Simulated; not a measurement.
Consider the isomerisation: `B1C=CC1` → `BCC#C`.

Isolated molecules relaxed with PBE0-D4/def2-TZVP; ΔE leaves out vibrations. CCSD(T)/CBS is the MP2 limit (def2-TZVPP, def2-QZVPP) plus CCSD(T) − MP2 in def2-TZVPP, frozen cores. DFT in def2-TZVPP.

Question: Is it downhill or uphill in electronic energy at CCSD(T)/CBS, and by how much? (An estimate is asked.)

Answer: Computed: Uphill: ΔE = +20.1 kcal/mol.

Question: What do these levels give: r2SCAN-D4, ωB97X-V, r2SCANh, HF/def2-SVP, MP2/def2-SVP, HF/def2-QZVPP? (Estimate.)

Answer: Computed: r2SCAN-D4 24.2, ωB97X-V 23.0, r2SCANh 24.5, HF/def2-SVP 14.8, MP2/def2-SVP 23.2, HF/def2-QZVPP 12.5 kcal/mol.

Largest T1 diagnostic among the species: 0.012.

At CCSD(T), def2-SVP lies +2.2 kcal/mol from the extrapolated value and def2-TZVPP −0.2 kcal/mol. From BLYP to BHLYP (50 % exact exchange), in def2-TZVPP and without D4, ΔE moves by +2.0 kcal/mol.

Wall times of runs on species here: PBE0-D4/def2-TZVP vibrational analysis (2 runs), 53 s to 1.8 min each. They ran on 2 threads of Arm Neoverse V1 or Intel Xeon Platinum 8581C. Shared hosts; development build.
